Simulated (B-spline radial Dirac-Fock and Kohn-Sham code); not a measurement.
**Compton profile of Ac⁴³⁺**

System: Ac⁴³⁺, [Kr] 4d10.

Method: the impulse approximation on relativistic Hartree-Fock (Dirac-Fock) wave functions, averaged over the configuration. Computed with a radial finite-basis atomic code. pz is in atomic units of momentum; subshell profiles are per electron, for a selection of subshells; open shells are spread over both j values by their weights.

```
 pz   J total   J 2s1/2   J 3d5/2   J 4s1/2   J 4d5/2
2.8     1.828    0.0273    0.0258    0.0647    0.0550
4.1     1.662    0.0265    0.0258    0.0371    0.0529
5.9     1.357    0.0250    0.0257    0.0171    0.0440
8.6    0.9138    0.0220    0.0247    0.0135    0.0224
 12    0.5867    0.0177    0.0216   0.00904   0.00596
 18    0.3305    0.0102    0.0128   0.00169   0.00296
 26    0.1623   0.00390   0.00452   0.00127   0.00170
 38   0.06396  0.000948  0.000775  0.000282  0.000331
 55   0.02315  0.000672  7.64e-05  4.58e-05  3.25e-05
 80  0.008040  0.000496  4.66e-06  3.80e-05  1.93e-06
120  0.002378  0.000187    < 1e-6  1.48e-05    < 1e-6
```

Task: What is the peak value J(0), and which subshell contributes most to it?

Result: J(0) = 1.969. The 4d5/2 subshell gives the largest part, 17 %.

Mean momentum ⟨p⟩ by subshell (a.u.): 1s1/2 105, 2s1/2 37.2, 2p1/2 48.4, 2p3/2 39.7, 3s1/2 18.7, 3p1/2 22.3, 3p3/2 19.7, 3d3/2 23.6, 3d5/2 22.8, 4s1/2 10.9, 4p1/2 12.3, 4p3/2 11.3, 4d3/2 12.8, 4d5/2 12.5.
